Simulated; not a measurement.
Program: an electronic-structure code.

The input (input.yaml):

```yaml
crystal:
  periodic: [false, false, false]
  atoms:
    - { symbol: O, position_ang: [-0.168478, 1.912114, -0.260975] }
    - { symbol: C, position_ang: [-0.148895, 0.785961, -0.74088] }
    - { symbol: Al, position_ang: [0.137243, -0.714807, 0.597745] }
    - { symbol: F, position_ang: [0.208412, -2.31235, 0.077888] }
    - { symbol: H, position_ang: [-0.28622, 0.655059, -1.864566] }
    - { symbol: H, position_ang: [-0.018478, 2.012114, -0.260975] }
basis:
  gaussian: { orbitals: def2-SVP }
hamiltonian:
  xc: pbe
  dispersion: d4
neb:
  order_check: false
  images: 7
  f_tol: 0.05
  max_iterations: 8
  max_displacement: 0.5
  optimiser: lbfgs
  final_atoms:
    - { symbol: O, position_ang: [-0.27846657, 0.54817392, -1.89517574] }
    - { symbol: C, position_ang: [-0.14686198, 0.8234474, -0.71311136] }
    - { symbol: Al, position_ang: [0.14225744, -0.66138922, 0.66096832] }
    - { symbol: F, position_ang: [0.20055656, -2.22522325, 0.05473943] }
    - { symbol: H, position_ang: [-0.18965353, 1.9206082, -0.38915555] }
    - { symbol: H, position_ang: [0.31436908, -0.46971805, 2.23573589] }
  initial_path: idpp
```

Run as:

```bash
$ dft run input.yaml --threads 1 --pin off --max-ram 2048MiB --backend cpu --events-out ev --progress --plain --runs-dir out
```

Task: What happens when this is run, and what is wrong with the input?

Result: The last atom was typed 0.18 Å from the first. The program accepted the input, but its numbers aren't properties of this system. The run ended unconverged.

```
WARN: NEB end point (image 0): max|allowed force component| = 2.238e3 eV/Å (the criterion of neb.relax_end_points is 1.000e-2). That is over neb.f_tol: it is no minimum, so the barrier can be far off. Relax it first
NEB end point (image 8): max|allowed force component| = 1.329e-2 eV/Å (the criterion of neb.relax_end_points is 1.000e-2)
NEB iter   1: max|band force component| = 2.409e1 eV/Å  barrier→ = 0.0000 eV  barrier← = 287.0181 eV  Δτ_max = 0.3621 Å  (486 SCF iters)
NEB iter   2: max|band force component| = 4.736e0 eV/Å  barrier→ = 0.0000 eV  barrier← = 287.0181 eV  Δτ_max = 0.0638 Å  (238 SCF iters)
NEB iter   3: max|band force component| = 3.616e0 eV/Å  barrier→ = 0.0000 eV  barrier← = 287.0181 eV  Δτ_max = 0.4187 Å  (222 SCF iters)
NEB iter   4: max|band force component| = 4.737e2 eV/Å  barrier→ = 0.0000 eV  barrier← = 287.0181 eV  Δτ_max = 0.4048 Å  (255 SCF iters)
NEB iter   5: max|band force component| = 3.200e0 eV/Å  barrier→ = 0.0000 eV  barrier← = 287.0181 eV  Δτ_max = 0.0128 Å  (255 SCF iters)
NEB iter   6: max|band force component| = 2.939e0 eV/Å  barrier→ = 0.0000 eV  barrier← = 287.0181 eV  Δτ_max = 0.3722 Å  (222 SCF iters)
NEB iter   7: max|band force component| = 4.972e1 eV/Å  barrier→ = 0.0000 eV  barrier← = 287.0181 eV  Δτ_max = 0.5000 Å  (250 SCF iters)
NEB iter   8: max|band force component| = 5.282e0 eV/Å  barrier→ = 0.0000 eV  barrier← = 287.0181 eV  Δτ_max = 0.0544 Å  (237 SCF iters)
Error: NEB band did not converge after 8 iterations: max|band force component| = 5.28e0 eV/Å (threshold 5.0e-2); raise `neb.max_iterations` in a new run, which can start from the last band evaluated (`neb.initial_path`, with `crystal.atoms` and `neb.final_atoms` set to its first and last images), …
```

Cost: the PBE-D4/def2-SVP path search behind this (6 atoms in its input) lasted 30 s of wall time on one thread of AMD EPYC 9R45 (Zen 5), with a peak memory of 0.14 GiB. The host was shared, so the time is rough. The program was a development build.
